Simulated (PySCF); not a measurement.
A GIAO shielding run with PySCF 2.14 (density fitting, scalar relativity only through the core potential, gas phase) on Pd(AsH3)2(CO)2, C2H6As2O2Pd:

```
$ OMP_NUM_THREADS=1 python probes_run.py task.json out

{"job": {"kind": "nmr", "xc": "PBE0", "basis": {"default": "pcSseg-1", "Pd": "def2-TZVP"}}, "charge": 0, "multiplicity": 1}
Pd    -0.701303     0.004351    -0.453531
As    -0.443148     0.000108     2.060740
H      0.235867    -1.128135     2.819643
H     -1.676410     0.016780     2.945137
H      0.272277     1.101001     2.826581
As     1.713640    -0.003198    -1.179442
H      2.671235    -1.135418    -0.845520
H      2.699914     1.093249    -0.811212
H      2.054854     0.013310    -2.657889
C     -1.475751     1.705395    -1.002451
O     -1.939960     2.685951    -1.358842
C     -1.464470    -1.707978    -0.986949
O     -1.916114    -2.697517    -1.334055
```

Hardware: 1 thread of an AMD EPYC 9B45, shared host. The job also computes population analyses, field gradients.

(1) How large is the calculation?

(2) How long does it take, and how much memory does it need?

(3) And these other runs on the same molecule and hardware: GIAO shielding at B3LYP/pcSseg-1 (def2-TZVP on Pd)?

## Answers

(1) 118 electrons, 220 basis functions and 1339 auxiliary functions.

(2) 38 s of wall time, with 16 SCF cycles and 5 response iterations; peak memory 1.4 GiB. Times on a shared host scatter by some tens of per cent.

(3) B3LYP/pcSseg-1 (def2-TZVP on Pd): 220 functions, 26 s.
